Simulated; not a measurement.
A nudged elastic band was laid between two geometries of AlCl3 + H2 (6 atoms, charge 0, multiplicity 1).

Computed with RKS B3LYP-D4/6-31G* in the program.

```yaml
movable_images: 9
climbing_image: yes
spring: 5.0 eV/Å²
optimiser: quadratic models (default)
start_path: through a guess of the saddle point
force_threshold: 0.03 eV/Å
iteration_limit: 60
end_points: relaxed
```

Image 0:

```xyz
6
Properties=species:S:1:pos:R:3
Al 0.002 0.311 0.156
Cl -0.007 0.885 2.163
Cl 1.809 0.133 -0.871
Cl -1.801 0.052 -0.862
H 0.084 -2.441 0.600
H 0.057 -2.205 1.308
```

Image 10:

```xyz
6
Properties=species:S:1:pos:R:3
Al -0.221 -0.860 -0.340
Cl -0.184 -0.376 2.290
Cl 1.764 -0.127 -0.583
Cl -1.785 0.448 -0.893
H -0.470 -2.402 -0.252
H 1.039 0.051 2.272
```

Task: What changes between the two ends?

Result: Bonds broken: Al1–Cl2, H5–H6. Bonds formed: Al1–H5, Cl2–H6. AlCl3 + H2 becomes AlCl3H2.

Task: What energy profile does the band end with?

Result: The run converged. The highest image is number 4 of 0 to 10, 1.61 eV above the first end and 0.43 eV above the last; the last end lies 1.17 eV above the first. A vibrational analysis at the climbing image gives one clearly imaginary mode, 890i cm⁻¹: a first-order saddle point. The orbitals stay closed-shell, which can raise the energy where a bond breaks towards radicals; this wasn't checked here.

| image | path coordinate (Å) | energy (eV) | Al1–Cl2 (Å) | H5–H6 (Å) | Al1–H5 (Å) |
| --- | --- | --- | --- | --- | --- |
| 0 | 0.00 | 0.00 | 2.09 | 0.75 | 2.79 |
| 1 | 0.44 | 0.02 | 2.09 | 0.75 | 2.40 |
| 2 | 0.88 | 0.21 | 2.12 | 0.76 | 2.10 |
| 3 | 1.33 | 0.91 | 2.23 | 0.86 | 1.83 |
| 4 | 1.77 | 1.61 | 2.41 | 1.27 | 1.65 |
| 5 | 2.29 | 1.38 | 2.60 | 1.89 | 1.58 |
| 6 | 2.82 | 1.23 | 2.65 | 2.55 | 1.57 |
| 7 | 3.35 | 1.21 | 2.67 | 2.98 | 1.57 |
| 8 | 3.87 | 1.20 | 2.66 | 3.33 | 1.57 |
| 9 | 4.40 | 1.18 | 2.67 | 3.60 | 1.57 |
| 10 | 4.92 | 1.17 | 2.67 | 3.83 | 1.57 |

Task: What is the geometry of the highest image?

Result: 
```xyz
6
Properties=species:S:1:pos:R:3:forces:R:3
Al 0.017 -0.435 -0.111 0.00 0.01 -0.01
Cl 0.030 0.061 2.247 0.00 0.01 0.01
Cl 1.836 0.187 -0.945 0.00 0.00 0.00
Cl -1.831 0.122 -0.925 0.00 0.00 0.00
H 0.046 -1.937 0.577 0.00 -0.01 0.00
H 0.045 -1.264 1.653 0.00 -0.01 0.00
```

Task: What are the harmonic wavenumbers there?

Result: 890i, 104, 131, 187, 379, 436, 462, 609, 969, 1036, 1461, 1824 cm⁻¹.

Time of the run: 6.9 min on 1 thread of Intel(R) Xeon(R) CPU @ 2.60GHz (Ice Lake), on a shared host, peak memory 0.19 GiB.
